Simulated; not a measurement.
Consider the ligand exchange at a B–C bond: `BCB(N)[SiH3]` + `OC[SiH](F)F` → `BOC[SiH](F)F` + `CB(N)[SiH3]`.

Isolated molecules relaxed with PBE0-D4/def2-TZVP; ΔE leaves out vibrations. CCSD(T)/CBS adds triple-zeta CCSD(T) − MP2 to the extrapolated MP2 energy (def2 sets, frozen cores). Functionals use def2-TZVPP. Each species was taken in one conformer, which may not be the lowest.

```json
{"level": "B2PLYP", "ΔE (kJ/mol)": "-141.6"}
{"level": "MP2/def2-TZVPP", "ΔE (kJ/mol)": "-134.9"}
```

(1) What does CCSD(T)/CBS give? (Estimate.)

Largest T1 diagnostic among the species: 0.013.

Results:

(1) The program gave: -134.1 kJ/mol. The listed levels differ from it by -7.5, -0.8 kJ/mol.

In def2-TZVPP, CCSD(T) changes the Hartree–Fock value by +12.5 kJ/mol (the triples alone add +1.2 kJ/mol) and MP2 changes it by +13.6 kJ/mol. The D4 term adds +3.4 kJ/mol with B3LYP and +1.8 kJ/mol with PBE0; it sums over pairs of atoms, weighted by their polarisabilities, and B3LYP, whose exchange is more repulsive, gets the larger term.

B3LYP here is the variant with VWN-RPA as its local correlation; programs differ in this.

CCSD(T)/CBS has its own doubt, a few kJ/mol and more with outer-core shells, so smaller differences from it don't rank the levels.

Wall times of runs on species here (9 to 14 atoms): PBE0-D4/def2-TZVPP single point (4 runs), 1.6 to 5 s each; PBE0-D4/def2-TZVP vibrational analysis (2 runs), 2.3 to 3.9 min each. They ran on 2 to 4 threads of various Arm Neoverse and Intel Xeon processors. The hosts were shared with other jobs. The program was a development build.
